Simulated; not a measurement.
A set of 12 reactions (group exchange), with CCSD(T)/CBS values in kJ/mol:

```json
{"reaction": "`N#[C][Ge]([F])([Cl])[Cl]` + `CCCS` → `[F][Ge]([SH])([Cl])[Cl]` + `CCCC#N`", "ΔE": "-95.6"}
{"reaction": "`[SeH][SeH]` + `[F][GaH2]` → `[F][GaH][SeH]` + H₂Se", "ΔE": "-112.5"}
{"reaction": "`C[Si](N)(F)Cl` + CH₄ → `C[Si](C)(N)F` + HCl", "ΔE": "109.0"}
{"reaction": "`BB[SiH2]C` + `FCF` → `C[SiH2]C(F)F` + `BB`", "ΔE": "23.9"}
{"reaction": "`C[SiH](N)[CH2][AlH2]` + `O[SiH3]` → `C[SiH](N)[SiH2]O` + `[CH3][AlH2]`", "ΔE": "28.7"}
{"reaction": "`F[SiH](Br)N[SiH3]` + BH₃ → `B[SiH](F)Br` + `N[SiH3]`", "ΔE": "104.9"}
{"reaction": "`BC(C)=O` + `BC` → `BBC` + `CC=O`", "ΔE": "9.3"}
{"reaction": "`C[SiH](N)[CH2][AlH2]` + `[AlH3]` → `C[SiH](N)[AlH2]` + `[CH3][AlH2]`", "ΔE": "26.7"}
{"reaction": "`CC(C)[O][Zr]([OH])([OH])[Cl]` + `C[CH](C)[GaH2]` → `C[CH](C)[GaH][CH](C)C` + `[OH][Zr]([OH])([OH])[Cl]`", "ΔE": "-31.6"}
{"reaction": "`FC(F)(F)[TeH]` + `C[SiH2]N` → `C[SiH](N)[TeH]` + `FC(F)F`", "ΔE": "-135.9"}
{"reaction": "`C[SiH2][SiH2]O` + `C[S][SnH3]` → `O[SiH2][SiH2][SnH3]` + `CSC`", "ΔE": "58.8"}
{"reaction": "`[GeH3][CH]1[SiH2][SiH2]1` + `C=C=C` → `C=C=[CH][GeH3]` + `C1[SiH2][SiH2]1`", "ΔE": "12.8"}
```

Computed with an electronic-structure code on PBE0-D4/def2-TZVP structures; ΔE is electronic, products minus reactants. CCSD(T)/CBS adds triple-zeta CCSD(T) − MP2 to the extrapolated MP2 energy (def2 sets, frozen cores). This one scheme is used for every species. DFT in def2-TZVPP. B3LYP here is the variant with VWN-RPA as its local correlation; programs differ in this. def2 core potentials past Kr. For Br, Ga, Ge, Se, Sn, Te, Zr outer-core shells are correlated without core-valence functions, which leaves a few kJ/mol of doubt a bond. Scalar relativity is left out up to krypton. Each species was taken in one conformer, which may not be the lowest. Close contacts that the SMILES don't draw, and that count in the energies: Br···B 2.66 Å in `B[SiH](F)Br`; O···B 1.75 Å in `BC(C)=O`.

(1) Give the mean, mean absolute and largest difference (level minus CCSD(T)/CBS, kJ/mol) for: r2SCAN-D4, B3LYP-D4, ωB97M-V, B2PLYP, PBE, PBE0, B3LYP, MP2/def2-TZVPP, CCSD/def2-TZVPP, CCSD(T)/def2-TZVPP, HF/def2-QZVPP, SCS-MP2/def2-QZVPP, MP2/CBS(def2), CCSD/CBS(def2). (Best estimate.)

The largest T1 diagnostic in the set is 0.017, for `BC(C)=O` (customary mark 0.02).

CCSD(T)/CBS is a level of theory with its own doubt, and the functionals carry their triple-zeta basis error, so these figures describe this set and don't rank the functionals.

Answers

(1) Computed: 
| level | mean | mean absolute | largest |
| --- | --- | --- | --- |
| r2SCAN-D4 | -1.0 | 6.2 | -15.3 |
| B3LYP-D4 | -0.3 | 5.6 | 11.1 |
| ωB97M-V | 1.8 | 4.4 | 7.6 |
| B2PLYP | 0.3 | 4.2 | 10.5 |
| PBE | -5.2 | 12.6 | -37.4 |
| PBE0 | -4.4 | 8.4 | -22.5 |
| B3LYP | -1.7 | 8.7 | 13.8 |
| MP2/def2-TZVPP | 2.1 | 4.6 | 10.0 |
| CCSD/def2-TZVPP | 0.3 | 2.8 | 7.5 |
| CCSD(T)/def2-TZVPP | 0.8 | 2.1 | 7.0 |
| HF/def2-QZVPP | 2.6 | 13.0 | 30.0 |
| SCS-MP2/def2-QZVPP | 2.8 | 4.2 | 10.9 |
| MP2/CBS(def2) | 1.3 | 5.3 | -9.6 |
| CCSD/CBS(def2) | -0.5 | 1.7 | -6.4 |

Wall times of runs on species here (2 to 22 atoms): PBE0-D4/def2-TZVPP single point (46 runs), 0.2 to 9.5 s each on 2 to 5 threads, plus one NVIDIA H100 GPU for 2 of the runs; r2SCAN-D4/def2-TZVPP single point (46 runs), 0.6 to 12 s each on 2 to 5 threads, plus one NVIDIA H100 GPU for 2 of the runs; CCSD(T)/def2-QZVPP single point (13 runs), 0.95 s to 6.2 min each on 2 to 4 threads, plus one NVIDIA H100 GPU for 3 of the runs; wB97M-V/def2-TZVPP single point (46 runs), 0.8 to 20 s each on 2 to 5 threads, plus one NVIDIA H100 GPU for 2 of the runs; MP2/def2-QZVPP single point (32 runs), 3.2 to 49 s each on 2 to 5 threads, plus one NVIDIA H100 GPU for 2 of the runs; PBE0-D4/def2-TZVP vibrational analysis (37 runs), 1.5 s to 5 min each on 2 to 4 threads. They ran on various AMD EPYC, Arm Neoverse and Intel Xeon processors (where recorded). Some hosts and some GPUs were shared with other jobs. The program was a development build.
